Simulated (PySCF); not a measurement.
# Distorted geometries of Ra(NC)2

Ra(NC)2 (singlet). PySCF 2.14.0, RKS PBE, Ra CRENBL with ECP78, N def2-SVP, C def2-SVP; non-relativistic Hamiltonian with scalar-relativistic core potentials where named; density fitting; no spin-orbit coupling. Relaxed geometry:

```xyz
5

Ra   -0.9517    0.0225    0.0000
N     0.3671   -0.0087    2.2139
C     0.3056   -0.0072    3.4065
N     0.3671   -0.0087   -2.2139
C     0.3056   -0.0072   -3.4065
```

Q: Order these distorted geometries by energy above the relaxed one, lowest first.
A.
```xyz
5

Ra   -0.9017    0.0247    0.0261
N     0.3432   -0.0167    2.1273
C     0.3094    0.0083    3.3984
N     0.3188    0.0268   -2.1075
C     0.3239   -0.0524   -3.4442
```
B.
```xyz
5

Ra   -0.9502    0.0209   -0.0853
N     0.3193    0.1607    2.1083
C     0.2400   -0.1008    3.5951
N     0.3596   -0.1266   -2.2458
C     0.4249    0.0365   -3.3724
```
C.
```xyz
5

Ra   -0.9851   -0.0110   -0.0678
N     0.3904    0.0057    2.2232
C     0.3255    0.0850    3.4899
N     0.3371   -0.0638   -2.2433
C     0.3256   -0.0252   -3.4019
```

A: C (0.36 eV), A (1.17 eV), B (2.85 eV).

Q: Which forces (eV/Å) act in the one that lies 2.85 eV up?

A: 
```
Ra   -0.38   0.01   0.30
N    -0.49  -2.03  11.79
C     0.60   2.05 -11.68
N    -0.09  -0.96   6.03
C     0.37   0.92  -6.43
```
Forces carry noise of the integration grid, about 0.01 to 0.03 eV/Å.

A rough frequency check found unstable modes, so the relaxed geometry is probably a saddle point.

Timing: 5 timed runs behind this (inputs of 5 atoms) needed 2.6 to 28 s of wall time each (median 2.9 s), on 2 threads of Arm Neoverse V1. The hosts were shared with other jobs.
